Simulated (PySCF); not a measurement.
A PySCF script (with the pyscf-properties extension) for the NMR shieldings of `C1=COBCB(NC)O1`, C$_{4}$H$_{9}$B$_{2}$NO$_{2}$, on a GFN2-xTB geometry:

```python
import basis_set_exchange as bse
import numpy as np
from pyscf import gto, dft
from pyscf.prop import nmr

atoms = """
C     2.670155   -0.786848   -0.470757
N     1.778106    0.289221   -0.099652
B     0.443832    0.170930    0.292279
C    -0.480292    1.438108    0.587238
B    -1.542519    1.414096   -0.587334
O    -2.415570    0.406176   -0.706280
C    -2.425761   -0.745433    0.015327
C    -1.375565   -1.409500    0.506895
O    -0.068221   -1.102602    0.415517
H     2.126791   -1.725555   -0.400366
H     3.534512   -0.828011    0.198168
H     3.030543   -0.658468   -1.495367
H     2.209802    1.198272   -0.148727
H     0.076562    2.368768    0.656860
H    -0.986465    1.274930    1.540802
H    -1.622203    2.231781   -1.426228
H    -3.417119   -1.167484    0.114751
H    -1.545347   -2.362063    0.995219
"""
names = dict.fromkeys(["C", "N", "B", "O", "H"], "pcSseg-1")
basis = {el: gto.basis.parse(bse.get_basis(n, elements=[el], fmt="nwchem")) for el, n in names.items()}
mol = gto.M(atom=atoms, basis=basis, charge=0, verbose=0)
mf = dft.RKS(mol, xc="PBE0")
mf.grids.level = 2
mf.grids.alignment = dft.numint.BLKSIZE   # the property module wants whole blocks of grid points
mf.conv_tol = 1e-9
mf.kernel()

calc = nmr.RKS(mf)   # GIAO
C = mf.mo_coeff
Co = C[:, mf.mo_occ > 0]
resp = mf.gen_response(singlet=True, hermi=2)
def vind(x):   # induced exchange potential for any number of trial vectors
    d = np.einsum("pi,xij,qj->xpq", C, 2 * x.reshape(-1, C.shape[1], Co.shape[1]), Co, optimize=True)
    return np.einsum("xpq,pi,qj->xij", resp(d - d.transpose(0, 2, 1)), C, Co, optimize=True).ravel()
mo1, _ = nmr.rhf.solve_mo1(calc, with_cphf=vind)
sigma = calc.kernel(mo1)
for i, s in enumerate(sigma):   # ppm
    print("%2d %-2s %9.2f" % (i, mol.atom_pure_symbol(i), np.trace(s) / 3))
```

Task: What are the results?

Result: 
```
 0 C     156.79
 1 N     177.61
 2 B      75.08
 3 C     167.70
 4 B      55.89
 5 O      98.61
 6 C      53.97
 7 C      50.77
 8 O     158.26
 9 H      28.15
10 H      29.07
11 H      29.10
12 H      29.03
13 H      30.58
14 H      31.30
15 H      26.49
16 H      25.39
17 H      25.41
```

These numbers come from an equivalent density-fitted implementation of the same equations, which agrees with the script to about 0.01 ppm for H and up to a few tenths of a ppm for heavy atoms, so last digits may differ.

Size and cost of the density-fitted run: 198 basis functions, 54 s wall time on 1 thread of an Arm Neoverse N1, shared host; peak memory 0.91 GiB.
